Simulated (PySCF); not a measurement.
Identify the unknown among the candidates.

All candidates are C5H16Si2.

* Polarisability: 122.2 au [wB97X-D/def2-SVPD]
* Dipole: 1.04 D [wB97X-D/def2-SVPD]
* 13C NMR: chemical shifts (computed TMS as zero) by class: 36.4 (1 C), 26.5 (1 C), 24.1 (1 C), 16.3 (1 C), 8.0 (1 C) ppm [GIAO HF/pcSseg-1]
* Rotational structure: rotational constants A, B, C: 3.481, 0.540, 0.488 GHz [PBE0-D3(BJ)/def2-SVP]
* UV, strongest line: among the 10 lowest singlet transitions: S5 at 8.05 eV (154 nm, f = 0.412) [TDDFT wB97X-D/def2-SVPD]
* UV, first state: lowest singlet excitation: 7.17 eV (173 nm, f = 0.044) [TDDFT wB97X-D/def2-SVPD]
* Valence photoelectron: vertical ionisation energy: 9.87 eV [ΔSCF wB97X-D/def2-SVPD]
* 1H NMR: chemical shifts (computed TMS as zero) by class: 3.65 (2 H), 3.33 (3 H), 1.04 (3 H), 1.03 (2 H), 0.97 (2 H), 0.87 (2 H), 0.49 (2 H) ppm [GIAO HF/pcSseg-1]
* Triplet: lowest triplet excitation (Tamm–Dancoff): 6.34 eV [TDA wB97X-D/def2-SVPD]

Gas-phase values; electronic properties from PySCF, density fitting. Levels stand in brackets. Geometry: PBE0-D3(BJ)/def2-SVP, one conformer, isolated molecule. NMR classes are plain means over equivalent atoms (diastereotopic ones count apart unless rotation or inversion swaps them), as if these changed places fast.

**Question.** Which candidate is it?
A. `CCCCC[SiH2][SiH3]`
B. `CC(C)[Si@H](C)C[SiH3]`
C. `CCC[C@@H]([SiH3])C[SiH3]`

**Answer.** A. It is `CCCCC[SiH2][SiH3]`. Numbering: `[CH3:1][CH2:2][CH2:3][CH2:4][CH2:5][SiH2:6][SiH3:7]`. Its formula, C5H16Si2, gives 0 degrees of unsaturation, so no ring and no π bond. 5 carbons fall into 5 classes; from least to most shielded: chain CH2 carbon [C3] (36.4 ppm), chain CH2 carbon [C4] (26.5 ppm), chain CH2 carbon [C2] (24.1 ppm), methyl carbon [C1] (16.3 ppm), sp3 carbon bound to silicon [C5] (8.0 ppm). Hydrogen classes from least to most shielded: 2 H on an SiH2 silicon, Si6 (3.65 ppm), 3 H on an SiH3 silicon, Si7 (3.33 ppm), 3 H on a methyl carbon, C1 (1.04 ppm), 2 H on a chain CH2 carbon, C2 (1.03 ppm), 2 H on a chain CH2 carbon, C3 (0.97 ppm), 2 H on a chain CH2 carbon, C4 (0.87 ppm), 2 H on an sp3 carbon bound to silicon, C5 (0.49 ppm). The first electron is taken from the HOMO, whose largest Löwdin shares are 0.31 on the SiH3 silicon, 0.29 on the SiH2 silicon, 0.13 on the sp3 carbon bound to silicon and 0.05 on an Si–H hydrogen. The optimised geometry has point group C1 and is an asymmetric top.

The others, at the same levels:
- `CC(C)[Si@H](C)C[SiH3]` fails: its computed 13C shifts are 18.0 (1 C), 16.0 (1 C), 7.8 (1 C), -6.0 (1 C), -12.6 (1 C) ppm, 1H shifts are 3.75 (1 H), 3.71 (3 H), 0.99 (3 H), 0.88 (3 H), 0.31 (1 H), 0.04 (3 H), -0.57 (1 H), -0.57 (1 H) ppm and lowest singlet excitation is 7.78 eV (159 nm, f = 0.011) (against 7.17 eV).
- `CCC[C@@H]([SiH3])C[SiH3]` fails: its computed 13C shifts are 33.7 (1 C), 23.6 (1 C), 16.4 (1 C), 14.2 (1 C), 9.6 (1 C) ppm, 1H shifts are 3.72 (3 H), 3.59 (3 H), 1.21 (1 H), 1.11 (1 H), 1.05 (3 H), 0.90 (1 H), 0.66 (1 H), 0.58 (1 H), 0.31 (1 H), 0.24 (1 H) ppm and lowest singlet excitation is 7.47 eV (166 nm, f = 0.000) (against 7.17 eV).

Each candidate is one conformer, not necessarily the lowest. Dipoles, sizes and rotational constants follow the conformer. The torsions of the flexible species, by atom-mapped SMILES:
- `[CH3:1][CH2:2][CH2:3][CH2:4][CH2:5][SiH2:6][SiH3:7]`: C1–C2–C3–C4 180°, C2–C3–C4–C5 180°, C3–C4–C5–Si6 180°, C4–C5–Si6–Si7 -56°
- `[CH3:1][CH:2]([CH3:3])[Si@H:4]([CH3:5])[CH2:6][SiH3:7]`: C1–C2–Si4–C5 67°, C2–Si4–C6–Si7 -54°
- `[CH3:1][CH2:2][CH2:3][C@@H:4]([SiH3:5])[CH2:6][SiH3:7]`: C1–C2–C3–C4 176°, C2–C3–C4–Si5 58°, C3–C4–C6–Si7 59°

Wall time of the runs with 23 atoms in the input: HF/pcSseg-1 NMR shielding (3 runs), 19 to 57 s each; PBE0-D3(BJ)/def2-SVP geometry optimisation, 5.5 min; TDDFT wB97X-D/def2-SVPD (3 runs), 7.2 to 8.4 min each. They ran on one thread of various Arm Neoverse and Intel Xeon processors. Each time covers all that its run computed. The hosts were shared with other jobs, which can slow a run.
